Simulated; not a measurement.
Basis sets compared for InH2(iPr) (C3H9In). The state is a singlet with charge 0. Geometry PBE0-D4/def2-SVP. The program on 4 threads of Arm Neoverse V2 on a shared host; times are rough, and most runs start from earlier orbitals.

| atom | x (Å) | y (Å) | z (Å) |
| --- | --- | --- | --- |
| In1 | -1.1586 | 0.3546 | -1.6175 |
| H2 | -1.5711 | -0.5341 | -3.0566 |
| H3 | -1.7713 | 1.9763 | -1.4191 |
| C4 | 0.1215 | -0.4599 | -0.0293 |
| C5 | -0.5788 | -0.3837 | 1.3224 |
| C6 | 1.4613 | 0.2689 | -0.0111 |
| H7 | 0.2966 | -1.5187 | -0.2835 |
| H8 | -1.5150 | -0.9652 | 1.3502 |
| H9 | -0.8290 | 0.6545 | 1.5997 |
| H10 | 0.0678 | -0.7800 | 2.1285 |
| H11 | 2.1167 | -0.1256 | 0.7887 |
| H12 | 2.0168 | 0.1644 | -0.9577 |
| H13 | 1.3430 | 1.3484 | 0.1853 |

In the def2 sets In takes a core potential; there is no spin–orbit coupling.

Binding counts from free atoms (In doublet, H doublet, C triplet) in the same basis, without a counterpoise term.

```tsv
level	functions	energy (Eh)	HOMO (eV)	LUMO (eV)	binding per atom (eV)	wall time
PBE-D4/def2-SVP	113	-309.5616	-5.63	-2.26	3.58	1.1 s
PBE0-D4/def2-SVP	113	-309.5916	-6.73	-1.53	3.55	1.2 s
```

(1) Estimate the rows for PBE-D4/def2-TZVP, PBE0-D4/def2-TZVP (with forces).

## Answers

(1) 
```
                          level  functions  energy (Eh)  HOMO (eV)  LUMO (eV)  binding per atom (eV)  wall time
               PBE-D4/def2-TZVP        197    -309.7022      -5.68      -2.31                   3.56      1.6 s
PBE0-D4/def2-TZVP (with forces)        197    -309.7265      -6.74      -1.58                   3.53      3.2 s
```
